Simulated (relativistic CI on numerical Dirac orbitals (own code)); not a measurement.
**Calculated levels, Mc70+**

These numbers are calculated, not measured: Dirac-Coulomb-Breit CI, KLI orbitals optimised for each configuration, model QED, unscaled Slater integrals (own radial code, finite nucleus).

Configuration list (outside the closed core [Ar] 3d10): 4s2 4p6 4d9, 4s2 4p6 4d8 4f, 4s2 4p5 4d10, 4s2 4p5 4d9 4f, 4s 4p6 4d10, 4s 4p6 4d9 4f, 4s2 4p6 4d8 5s, 4s2 4p6 4d7 4f 5s, 4s2 4p6 4d8 5p, 4s2 4p6 4d8 5d, 4s2 4p5 4d9 5s, 4s2 4p6 4d7 5s2, 4s2 4p6 4d6 4f 5s2, 4s2 4p5 4d7 4f 5s2, 4s 4p6 4d7 4f 5s2. Double excitations out of closed p, d and f shells are left out; levels of such configurations are missing from the list, as are those of other unlisted configurations, and high levels can miss mixing partners.

The lowest level is 4s2 4p6 4d9 2D_5/2, with 100 % of that term; Hund's rules for 4s2 4p6 4d9 give 2D with J = 5/2, in agreement.

```
No.  Configuration  Term     J   E (eV)    %  Lifetime (s)         jj configuration (%)
  1    4s2 4p6 4d9    2D   5/2    0.000  100                              4d5/2^5 (100)
  2    4s2 4p6 4d9    2D   3/2  173.158  100      2.31e-08        4d3/2^3 4d5/2^6 (100)
  3     4d8(1D) 4f   2F°   5/2  389.845   29      3.37e-10          4d5/2^4 4f5/2 (100)
  4     4d8(3F) 4f   4P°   3/2  393.080   35      3.00e-11           4d5/2^4 4f5/2 (99)
  5     4d8(3F) 4f   4F°   7/2  394.485   36      8.13e-11           4d5/2^4 4f5/2 (97)
  6     4d8(3F) 4f   2I°  13/2  396.922   46                        4d5/2^4 4f5/2 (100)
  7     4d8(3F) 4f   4G°   9/2  399.519   31      5.50e-04           4d5/2^4 4f5/2 (99)
  8     4d8(1D) 4f   2F°   5/2  400.881   38      2.91e-10           4d5/2^4 4f5/2 (98)
  9     4d8(3F) 4f   4H°  11/2  402.003   34      1.72e-03           4d5/2^4 4f5/2 (99)
 10     4d8(1D) 4f   2G°   7/2  406.416   34      7.40e-08           4d5/2^4 4f5/2 (99)
 11     4d8(1D) 4f   2D°   3/2  407.702   47      4.83e-10           4d5/2^4 4f5/2 (99)
 12     4d8(1D) 4f   2H°   9/2  410.932   37      3.04e-04          4d5/2^4 4f5/2 (100)
 13     4d8(1D) 4f   2P°   1/2  411.973   50      7.15e-07          4d5/2^4 4f5/2 (100)
 14     4d8(1S) 4f   2F°   5/2  425.351   55      3.50e-09           4d5/2^4 4f5/2 (99)
 15     4d8(3F) 4f   4I°  15/2  447.790   82      1.22e-06          4d5/2^4 4f7/2 (100)
 16     4d8(3F) 4f   2P°   1/2  448.993   46      3.18e-09          4d5/2^4 4f7/2 (100)
 17     4d8(3F) 4f   2G°   9/2  449.702   54      6.03e-07           4d5/2^4 4f7/2 (99)
 18     4d8(3F) 4f   4H°  13/2  452.407   67      1.16e-06          4d5/2^4 4f7/2 (100)
 19     4d8(3F) 4f   2F°   7/2  456.279   50      1.65e-09           4d5/2^4 4f7/2 (99)
 20     4d8(1D) 4f   2H°  11/2  456.575   47      9.32e-07           4d5/2^4 4f7/2 (99)
 21     4d8(1D) 4f   2P°   3/2  462.497   39      3.29e-12           4d5/2^4 4f7/2 (92)
 22     4d8(1D) 4f   2G°   9/2  464.190   47      8.32e-07           4d5/2^4 4f7/2 (99)
 23     4d8(1D) 4f   2D°   5/2  467.999   49      4.41e-10           4d5/2^4 4f7/2 (99)
 24     4d8(3F) 4f   4G°  11/2  468.496   50      7.88e-07          4d5/2^4 4f7/2 (100)
 25     4d8(3P) 4f   2D°   3/2  473.194   38      3.17e-12           4d5/2^4 4f7/2 (97)
 26     4d8(1S) 4f   2F°   7/2  481.780   54      1.75e-10          4d5/2^4 4f7/2 (100)
 27     4d8(3F) 4f   2D°   5/2  485.789   27      4.47e-13           4d5/2^4 4f7/2 (88)
 28     4d8(1D) 4f   2F°   7/2  486.457   33      4.38e-13           4d5/2^4 4f7/2 (85)
 29   4s2 4p5 4d10   2P°   3/2  532.697   69      9.37e-13                 4p3/2^3 (69)
 30     4d8(3P) 4f   4F°   3/2  558.967   73      9.99e-11   4d3/2^3 4d5/2^5 4f5/2 (98)
 31     4d8(3F) 4f   4D°   1/2  564.321   41      7.35e-11   4d3/2^3 4d5/2^5 4f5/2 (99)
 32     4d8(3F) 4f   4G°   5/2  565.121   39      4.36e-11   4d3/2^3 4d5/2^5 4f5/2 (98)
 33     4d8(3F) 4f   4I°  11/2  567.130   61      1.78e-08  4d3/2^3 4d5/2^5 4f5/2 (100)
 34     4d8(3F) 4f   4H°   9/2  568.723   48      1.78e-08  4d3/2^3 4d5/2^5 4f5/2 (100)
 35     4d8(3F) 4f   4D°   3/2  569.130   30      5.10e-11   4d3/2^3 4d5/2^5 4f5/2 (98)
 36     4d8(3F) 4f   4H°   7/2  569.638   36      5.83e-11   4d3/2^3 4d5/2^5 4f5/2 (99)
 37     4d8(1G) 4f   2K°  13/2  571.302   76      7.09e-08  4d3/2^3 4d5/2^5 4f5/2 (100)
 38     4d8(3P) 4f   2G°   9/2  574.648   30      3.35e-08   4d3/2^3 4d5/2^5 4f5/2 (99)
 39     4d8(1G) 4f   2F°   5/2  576.680   32      1.69e-09   4d3/2^3 4d5/2^5 4f5/2 (99)
 40     4d8(3P) 4f   2F°   7/2  579.881   41      2.48e-11   4d3/2^3 4d5/2^5 4f5/2 (99)
 41     4d8(3P) 4f   4D°   1/2  580.132   59      1.49e-09   4d3/2^3 4d5/2^5 4f5/2 (98)
 42     4d8(3P) 4f   4D°   3/2  585.669   49      4.48e-11   4d3/2^3 4d5/2^5 4f5/2 (99)
 43     4d8(3P) 4f   4G°   5/2  587.603   37      2.70e-11   4d3/2^3 4d5/2^5 4f5/2 (99)
 44     4d8(1G) 4f   2I°  11/2  587.622   67      5.99e-08  4d3/2^3 4d5/2^5 4f5/2 (100)
 45     4d8(3P) 4f   4G°   7/2  588.703   48      3.51e-11   4d3/2^3 4d5/2^5 4f5/2 (99)
```

Energies count from the lowest computed level; ° marks odd parity; lifetimes are radiative, by E1, M1, E2, M2, E3 decay to levels of this space only; some are left blank where a channel outside the calculation adds to the decay or the decay crosses a small, uncertain gap. Percentages are summed over parent terms; the parents shown are those of the largest component, closed shells are left out there. Filled j subshells are mostly left out of the jj labels.

The mean weight of the leading LS term, summed over parents, in these 45 levels is 49 %, and that of the leading jj configuration (from the same eigenvectors) 98 %, so jj coupling describes them better and the LS labels are nominal.

At this charge energies of transitions that change n are usually good to better than 1 %, and those within a shell (Δn = 0) to a few per cent.

LS names give the leading component of a level, which can be under half, so a name can repeat, a term be missing and a line seem to break the LS rules.

Run time: the run behind this needed 1.7 s on one thread of Arm Neoverse V2. The host was shared, so the time is rough.
